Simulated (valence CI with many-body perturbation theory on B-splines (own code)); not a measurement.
## Level structure of Hs58+

Level of theory: valence CI with perturbative core correlation (CI+MBPT): four valence electrons over a frozen Dirac-Fock core [Kr] 4d10, a basis of 7 s, 7 p, 7 d, 7 f, 4 g, 2 h functions for each j, with the one-electron correlation potential Σ1, the two-electron term Σ2, the three-electron term Σ3, Breit, model QED; selected CI, second order for the rest, scaled by the run's own slope (own B-spline code, finite nucleus).

The last digits are not significant, and no measured levels were compared; by estimate large intervals hold to a few tenths of a per cent, small ones and those within an open d or f shell to about a per cent. The list stops below the first excitations out of the core. The start configuration was taken from a lighter ion of the sequence.

Levels 46 to 90 of 107, with energies above the lowest level, (4f5/2^4) J=4. "Leading %" is the weight of the configuration and term that name the level; weights of strongly mixed levels are sums over their largest components and can fall short. In the jj column 3d3/2^4 stands for four electrons in 3d with j = 3/2. Lifetimes count E1, E2, E3, M1 and M2 decay at the calculated energies, and are blank where another channel may lead or the interval is too uncertain; long ones can be off by a factor of two.

| No. | Configuration | Term | J | E (eV) | Leading % | Lifetime | g | Leading jj |
| --- | --- | --- | --- | --- | --- | --- | --- | --- |
| 46 | 4f4 | 5D | 2 | 86.72 | 52 | 1.53 μs | 1.260 | 4f5/2^2 4f7/2^2 (96 %) |
| 47 | 4f4 | 3H | 5 | 87.01 | 33 |  | 1.102 | 4f5/2^2 4f7/2^2 (91 %) |
| 48 | 4f4 | 3G | 4 | 87.43 | 52 | 3.75 μs | 0.987 | 4f5/2^2 4f7/2^2 (98 %) |
| 49 | 4f4 | 3F | 3 | 87.58 | 45 |  | 1.060 | 4f5/2^2 4f7/2^2 (94 %) |
| 50 | 4f4 | 3G | 3 | 88.08 | 31 |  | 1.066 | 4f5/2^2 4f7/2^2 (95 %) |
| 51 | 4f4 | 1L | 8 | 88.43 | 53 | 13.1 μs | 1.042 | 4f5/2^2 4f7/2^2 (99 %) |
| 52 | 4f4 | 5D | 0 | 89.82 | 58 | 962 ns |  | 4f5/2^2 4f7/2^2 (96 %) |
| 53 | 4f4 | 3K | 7 | 90.14 | 55 |  | 1.061 | 4f5/2^2 4f7/2^2 (99 %) |
| 54 | 4f4 | 3H | 5 | 93.42 | 42 |  | 1.005 | 4f5/2^2 4f7/2^2 (94 %) |
| 55 | 4f4 | 1I | 6 | 94.07 | 48 | 13.6 μs | 1.024 | 4f5/2^2 4f7/2^2 (96 %) |
| 56 | 4f4 | 3G | 3 | 94.09 | 38 | 2.12 μs | 1.013 | 4f5/2^2 4f7/2^2 (95 %) |
| 57 | 4f4 | 3G | 4 | 95.22 | 31 | 4.11 μs | 1.036 | 4f5/2^2 4f7/2^2 (95 %) |
| 58 | 4f4 | 3P | 2 | 95.66 | 34 |  | 1.105 | 4f5/2^2 4f7/2^2 (94 %) |
| 59 | 4f4 | 3P | 1 | 97.59 | 46 | 1.87 μs | 1.088 | 4f5/2^2 4f7/2^2 (94 %) |
| 60 | 4f4 | 3H | 4 | 101.93 | 42 | 1.90 μs | 0.973 | 4f5/2^2 4f7/2^2 (88 %) |
| 61 | 4f4 | 3K | 7 | 103.67 | 45 | 804 ns | 1.067 | 4f5/2 4f7/2^3 (97 %) |
| 62 | 4f4 | 3F | 2 | 103.76 | 52 | 1.41 μs | 0.998 | 4f5/2^2 4f7/2^2 (88 %) |
| 63 | 4f4 | 3H | 6 | 105.50 | 65 |  | 1.134 | 4f5/2^2 4f7/2^2 (87 %) |
| 64 | 4f4 | 5I | 8 | 105.97 | 47 | 1.14 μs | 1.090 | 4f5/2 4f7/2^3 (96 %) |
| 65 | 4f4 | 1G | 4 | 109.50 | 31 |  | 1.094 | 4f5/2^2 4f7/2^2 (71 %) |
| 66 | 4f4 | 3L | 9 | 111.34 | 74 | 1.92 μs | 1.075 | 4f5/2 4f7/2^3 (100 %) |
| 67 | 4f4 | 5F | 5 | 111.77 | 25 | 867 ns | 1.105 | 4f5/2 4f7/2^3 (97 %) |
| 68 | 4f4 | 3H | 4 | 112.11 | 28 | 1.00 μs | 1.037 | 4f5/2 4f7/2^3 (78 %) |
| 69 | 4f4 | 3D | 1 | 112.24 | 56 | 934 ns | 0.695 | 4f5/2 4f7/2^3 (99 %) |
| 70 | 4f4 | 3F | 3 | 112.54 | 39 | 1.08 μs | 1.189 | 4f5/2 4f7/2^3 (99 %) |
| 71 | 4f4 | 3F | 2 | 112.92 | 34 | 1.10 μs | 1.263 | 4f5/2 4f7/2^3 (92 %) |
| 72 | 4f4 | 3H | 6 | 113.21 | 63 | 1.52 μs | 1.119 | 4f5/2 4f7/2^3 (85 %) |
| 73 | 4f4 | 3I | 7 | 115.65 | 51 | 1.83 μs | 1.058 | 4f5/2 4f7/2^3 (99 %) |
| 74 | 4f4 | 3M | 10 | 116.22 | 59 | 2.00 μs | 1.049 | 4f5/2 4f7/2^3 (98 %) |
| 75 | 4f4 | 1G | 4 | 117.62 | 44 | 1.28 μs | 1.068 | 4f5/2 4f7/2^3 (95 %) |
| 76 | 4f4 | 3H | 5 | 118.61 | 32 | 941 ns | 1.137 | 4f5/2 4f7/2^3 (93 %) |
| 77 | 4f4 | 1D | 2 | 118.73 | 41 |  | 1.039 | 4f5/2 4f7/2^3 (59 %) |
| 78 | 4f4 | 3F | 3 | 118.90 | 39 | 784 ns | 0.944 | 4f5/2 4f7/2^3 (95 %) |
| 79 | 4f4 | 3H | 6 | 119.50 | 27 | 1.36 μs | 1.058 | 4f5/2 4f7/2^3 (97 %) |
| 80 | 4f4 | 3G | 5 | 120.18 | 50 | 1.44 μs | 1.084 | 4f5/2 4f7/2^3 (95 %) |
| 81 | 4f4 | 1I | 6 | 120.41 | 36 | 1.58 μs | 1.080 | 4f5/2 4f7/2^3 (94 %) |
| 82 | 4f4 | 3H | 4 | 121.39 | 30 | 1.21 μs | 1.071 | 4f5/2 4f7/2^3 (94 %) |
| 83 | 4f4 | 3F | 3 | 122.50 | 40 | 1.01 μs | 1.167 | 4f5/2 4f7/2^3 (97 %) |
| 84 | 4f4 | 1D | 2 | 122.62 | 52 |  | 1.043 | 4f5/2 4f7/2^3 (55 %) |
| 85 | 4f4 | 3K | 8 | 123.65 | 50 | 1.92 μs | 1.052 | 4f5/2 4f7/2^3 (99 %) |
| 86 | 4f4 | 3I | 7 | 125.82 | 55 | 1.81 μs | 1.075 | 4f5/2 4f7/2^3 (99 %) |
| 87 | 4f4 | 3P | 0 | 127.84 | 68 |  |  | 4f5/2^2 4f7/2^2 (64 %) |
| 88 | 4f4 | 3H | 4 | 128.12 | 48 | 1.27 μs | 0.994 | 4f5/2 4f7/2^3 (86 %) |
| 89 | 4f4 | 3F | 2 | 129.85 | 48 | 1.03 μs | 1.025 | 4f5/2 4f7/2^3 (94 %) |
| 90 | 4f4 | 3D | 1 | 130.00 | 45 | 769 ns | 1.036 | 4f5/2 4f7/2^3 (96 %) |

Where two levels of one J and parity lie close, their mixing, g and order are uncertain.

Timing: the run behind this needed 2.2 min of wall time on one thread of Intel Xeon at 2.3 GHz. The host was shared with other jobs.
